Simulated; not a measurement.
Harmonic frequencies (cm⁻¹) at PBE0-D4/def2-TZVP from the program: 122, 220, 257, 355, 369, 410, 426, 520, 557, 591, 632, 706, 758, 839, 943, 967, 984, 1077, 1140, 1274, 1333, 1367, 1441, 1645, 1692, 1904, 1910, 3117, 3140, 3176, 3199, 3589, 3696.

Each molecule was computed in one conformer, which needn't be the lowest.

Question: Which molecule is it?
A. `N/C=C/[CH2][AlH2]`
B. `C=[N][AlH][CH2]C`
C. `C/C=[C](\N)[AlH2]`
D. `CC1=C(F)CC1`

Answer: A.

Wall-clock times of runs on species here: PBE0-D4/def2-TZVP vibrational analysis (4 runs), 2 to 3.2 min each. They ran on 4 threads of Arm Neoverse V1 (where recorded). Some shared hosts; development build.
